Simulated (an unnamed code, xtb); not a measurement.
**CH5FGaGe+: which of two structures lies lower**

Structure a is a singlet given by its coordinates and structure b is a singlet given by its coordinates. Both are isolated ions in the gas phase, relaxed with B3LYP-D3(BJ)/def2-SVP.

a (Å):

```json
{"atom": "C", "x (Å)": "0.6847", "y (Å)": "2.3753", "z (Å)": "-0.1444"}
{"atom": "F", "x (Å)": "-0.9193", "y (Å)": "-0.3397", "z (Å)": "3.9236"}
{"atom": "Ga", "x (Å)": "-0.3055", "y (Å)": "1.0003", "z (Å)": "3.0375"}
{"atom": "Ge", "x (Å)": "0.6084", "y (Å)": "2.9875", "z (Å)": "1.6995"}
{"atom": "H", "x (Å)": "-0.3160", "y (Å)": "2.1188", "z (Å)": "-0.5177"}
{"atom": "H", "x (Å)": "1.3693", "y (Å)": "1.5228", "z (Å)": "-0.2503"}
{"atom": "H", "x (Å)": "1.0775", "y (Å)": "3.2228", "z (Å)": "-0.7308"}
{"atom": "H", "x (Å)": "-0.4780", "y (Å)": "3.9988", "z (Å)": "2.0848"}
{"atom": "H", "x (Å)": "1.9265", "y (Å)": "3.1499", "z (Å)": "2.4661"}
```

Close contacts (Å): C1–Ge4 1.94, F2–Ga3 1.72, Ga3–Ge4 2.56, C1–H5 1.10, C1–H6 1.10, C1–H7 1.10, Ge4–H8 1.53, Ge4–H9 1.53.

b (Å):

```xyz
9

C     0.4960   -0.2619    1.0410
F    -0.6857    1.4088   -0.6339
Ga    0.9424    1.5778    0.4998
Ge   -1.0995   -0.3901   -0.0872
H     1.6119    2.9511    0.3467
H     1.2914   -0.9767    0.7771
H     0.2906   -0.3389    2.1204
H    -2.4655   -0.2310    0.5745
H    -0.9969   -1.1676   -1.3964
```

Close contacts (Å): C1–Ga3 1.97, C1–Ge4 1.96, F2–Ga3 1.99, F2–Ge4 1.93, C1–H6 1.10, C1–H7 1.10, Ga3–H5 1.54, Ge4–H8 1.53, Ge4–H9 1.53.

Energies in hartree; the thermal terms are from B3LYP-D3(BJ)/def2-SVP harmonic frequencies (ideal gas, rigid rotor, one conformer each, 200 K, 1 atm) and include the zero-point energy:

|  | a | b |
| --- | --- | --- |
| E, CCSD(T)/def2-SVP | −4138.802813 | −4138.803237 |
| E, MP2/def2-SVP | −4138.765963 | −4138.768324 |
| E, MP2/def2-TZVPP | −4139.582189 | −4139.583205 |
| zero-point energy | 0.054572 | 0.051704 |
| H(200 K) − E | 0.059373 | 0.055522 |
| G(200 K) − E | 0.034087 | 0.032609 |

Task: Correct the CCSD(T) difference for the basis set by the MP2 change, then work out ΔE, ΔE₀, ΔH and ΔG for a → b in kcal/mol (1 Eh = 627.51 kcal/mol) and the equilibrium ratio [b]/[a].

Result: 1. Differences b − a: CCSD(T) −0.000424, MP2 in the small set −0.002361, MP2 in the large set −0.001016 Eh.
2. ΔE = −0.000424 + (−0.001016 − (−0.002361)) = +0.000921 Eh = +0.58 kcal/mol.
3. ΔE₀ = ΔE + ΔZPE = +0.000921 + (−0.002868) Eh = −1.22 kcal/mol.
4. ΔH = ΔE + (−0.003851) Eh = −1.84 kcal/mol.
5. ΔG = ΔE + (−0.001478) Eh = −0.35 kcal/mol, so ΔS = (ΔH − ΔG)/T = −31.2 J/(mol K).
6. kT = 0.6334 mEh, so K = [b]/[a] = exp(−ΔG/kT) = exp(+0.88) ≈ 2.4.

The two are too close for this level to say which is favoured. An error of 1 kcal/mol in ΔG would change K by a factor of 12. Mirror images and further conformers aren't counted.

Other levels gave ΔE = +3.3 (B3LYP-D3(BJ)/def2-SVP); −1.7 (HF/def2-SVP); −1.5 (MP2/def2-SVP); −0.3 (CCSD(T)/def2-SVP) kcal/mol. The correlated steps freeze 20 core orbitals; the filled d shell of Ga and Ge is correlated, in a basis made for valence electrons. Programs: unnamed code.
